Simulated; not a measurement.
A set of 12 reactions (group exchange), with CCSD(T)/CBS values in kJ/mol:

```tsv
reaction	ΔE
`[GeH3][GeH2][SiH2][GeH2][GeH3]` + GeH₄ → `[GeH3][SiH2][GeH2][GeH3]` + `[GeH3][GeH3]`	10.1
`FC[SiH]([SiH3])[SiH3]` + `C=O` → `O=C[SiH]([SiH3])[SiH3]` + `CF`	-8.9
`C/C=C(\F)[SeH]` + `CC#N` → `N#CC[SeH]` + `C/C=C\F`	21.5
`[NH]=[W](=[NH])([Cl])[Cl]` + CH₄ → `[CH3][W](=[NH])(=[NH])[Cl]` + HCl	135.8
`[NH2][Ga]([NH2])[SH]` + `F[SiH3]` → `[NH2][Ga]([SH])[SiH2]F` + NH₃	19.6
`OP[SiH2][SiH3]` + `CC` → `CC[SiH2]PO` + SiH₄	10.1
`[F][Hf]([F])([F])[SH]` + `CCSSC` → `C[S][Hf]([F])([F])[F]` + `CCSS`	18.7
`[CH3][SbH][SH]` + `C[SiH3]` → `C[SiH2][SbH][SH]` + CH₄	-59.5
`C[O][W]([F])(=[S])=[S]` + `C#C[SiH3]` → `CC#C[SiH3]` + `[OH][W]([F])(=[S])=[S]`	-64.4
`CO[SiH](F)S` + `C=CC(C)Cl` → `CO[SiH2]S` + `C=CC(C)(F)Cl`	222.7
`[SiH3]O[CH](S)[InH2]` + `N#CN` → `N#[C][InH2]` + `NC(S)O[SiH3]`	-72.7
`C[AsH]C[SiH3]` + CH₄ → `C[AsH]C` + `C[SiH3]`	8.6
```

Isolated molecules relaxed with PBE0-D4/def2-TZVP; ΔE leaves out vibrations. CCSD(T)/CBS is the MP2 limit (def2-TZVPP, def2-QZVPP) plus CCSD(T) − MP2 in def2-TZVPP, frozen cores. This one scheme is used for every species. Double bonds are as drawn, so ΔE can hold a change between cis and trans. Functionals use def2-TZVPP. B3LYP here is the variant with VWN-RPA as its local correlation; programs differ in this. def2 core potentials past Kr. For As, Ga, Ge, Hf, In, Sb, Se, W outer-core shells are correlated without core-valence functions, which leaves a few kJ/mol of doubt a bond. Scalar relativity is left out up to krypton. One conformer a species, not always the lowest. Close contacts that the SMILES don't draw, and that count in the energies: H···Hf 2.70 Å in `C[S][Hf]([F])([F])[F]`.

Task: Give the mean, mean absolute and largest difference (level minus CCSD(T)/CBS, kJ/mol) for: PBE-D4, r2SCAN-D4, B3LYP-D4, ωB97X-V, ωB97M-V, PBE, PBE0, B3LYP, SCS-MP2/def2-TZVPP, CCSD(T)/def2-TZVPP, SCS-MP2/def2-QZVPP, HF/CBS(def2), MP2/CBS(def2), CCSD/CBS(def2). (An estimate is asked.)

Result: the program gave:
| level | mean | mean absolute | largest |
| --- | --- | --- | --- |
| PBE-D4 | -1.3 | 9.7 | 26.6 |
| r2SCAN-D4 | -0.1 | 6.6 | 15.1 |
| B3LYP-D4 | 0.0 | 4.3 | 11.9 |
| ωB97X-V | -1.2 | 2.8 | -13.0 |
| ωB97M-V | -1.9 | 2.9 | -9.3 |
| PBE | -1.7 | 10.3 | 24.3 |
| PBE0 | -1.8 | 7.5 | -14.2 |
| B3LYP | -0.7 | 5.6 | -10.3 |
| SCS-MP2/def2-TZVPP | 1.1 | 4.3 | 10.0 |
| CCSD(T)/def2-TZVPP | -0.7 | 2.4 | -7.4 |
| SCS-MP2/def2-QZVPP | 1.5 | 3.9 | 10.1 |
| HF/CBS(def2) | -0.5 | 9.1 | -28.3 |
| MP2/CBS(def2) | 2.5 | 4.6 | 13.6 |
| CCSD/CBS(def2) | -0.4 | 1.8 | -3.7 |

The largest T1 diagnostic in the set is 0.022, for `[OH][W]([F])(=[S])=[S]` (customary mark 0.02).

CCSD(T)/CBS is a level of theory with its own doubt, and the functionals carry their triple-zeta basis error, so these figures describe this set and don't rank the functionals.

Wall times of runs on species here (2 to 17 atoms): PBE-D4/def2-TZVPP single point (45 runs), 0.25 to 37 s each on 2 to 8 threads, plus one NVIDIA H100 GPU for 4 of the runs; B97M-V/def2-TZVPP single point (36 runs), 0.7 to 16 s each on 2 to 8 threads, plus one NVIDIA H100 GPU for 2 of the runs; CCSD(T)/def2-QZVPP single point (13 runs), 0.95 s to 4.8 min each on 2 to 4 threads, plus one NVIDIA H100 GPU for 2 of the runs; PBE0-D4/def2-TZVP vibrational analysis (34 runs), 1.5 s to 5.2 min each on 2 to 8 threads, plus one NVIDIA H100 GPU for 2 of the runs. They ran on various AMD EPYC, Arm Neoverse and Intel Xeon processors (where recorded). Some hosts and some GPUs were shared with other jobs. The program was a development build.
